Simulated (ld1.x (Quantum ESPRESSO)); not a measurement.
**What one change does to a pseudopotential (At, TM)**

| Item | Value |
| --- | --- |
| Element | astatine (At) |
| Generator | ld1.x (Quantum ESPRESSO) 7.5 |
| Type | norm-conserving Troullier–Martins (Kleinman–Bylander form) |
| Functional | PBE |
| Relativity | scalar-relativistic |
| Frozen core | [Xe] 4f14 5d10 |
| Valence charge | 7 |
| Reference configuration | 6s2 6p5 |
| Partial waves | 6s (bound): rc 1.70 bohr; 6d channel at 0.25 Ry: rc 1.30 bohr; 6p (bound): rc 1.60 bohr |
| Local potential | the p channel |
| Core correction | Bessel-smoothed model core inside 0.85 bohr |

Change: functional LDA (PZ).

Cutoffs: the cutoffs (Ry, on a coarse ladder) from which the occupation-weighted sum of valence levels, in a spherical-Bessel basis at the reference potential, stays within 10 and 1 mRy of its value at 400 Ry; they do not see the model core or the augmentation charge, which bear on the density cutoff. Errors are all-electron minus pseudo energies relative to the spin-unpolarised reference configuration.

**Question.** Predict the effect on cutoff, ghosts and configuration errors.

**Answer.** The potential gets neither clearly harder nor softer (70 Ry and 160 Ry → 70 Ry and 160 Ry); both files keep a bound ghost (d, s); the number of tests with a reliable result goes from 7 to 9; of the 7 tests that both files solve, the error grows in 0 and shrinks in 2 by more than 15 % and 0.3 meV (median size 12.8 → 10.7 meV).

```tsv
quantity	base	changed
cutoff, loose	70 Ry	70 Ry
cutoff, tight	160 Ry	160 Ry
bound ghosts	s, d	s, d
error for 6s2 6p4, meV [ΔE 10.48 → 10.69 eV]	-2.5	-2.6
error for 6s2 6p3, meV [ΔE 29.19 → 29.65 eV]	-13	-13
error for 6s2 6p2, meV [ΔE 56.81 → 57.61 eV]	-68	-65
error for 6s1 6p5, meV [ΔE 24.02 → 24.33 eV]	-11	-8.7
error for 6s2 6p4.5, meV [ΔE 4.27 → 4.37 eV]	-1.3	-1.3
error for 6s1 6p6, meV [ΔE 12.87 → 12.98 eV]	-14	-11
error for 6s2 6p1, meV [ΔE 93.93 → 95.13 eV]	-263	-247
s: phases at 1.85 bohr within 0.05 rad from the reference energy up to (Ry; the scan ends near 5)	to the end of the scan	to the end of the scan
p: phases at 1.85 bohr within 0.05 rad from the reference energy up to (Ry; the scan ends near 5)	0.2	0.2
d: phases at 1.85 bohr within 0.05 rad from the reference energy up to (Ry; the scan ends near 5)	2.3	2.3
```

 A true bound ghost makes a file unfit for plane-wave use even where its test errors are small: the radial tests pick states by their node count and pass the ghost by.

Timing: of two timed runs behind this, the shorter took 1.6 s of wall time and the longer 1.8 s, on one thread (processor not recorded).
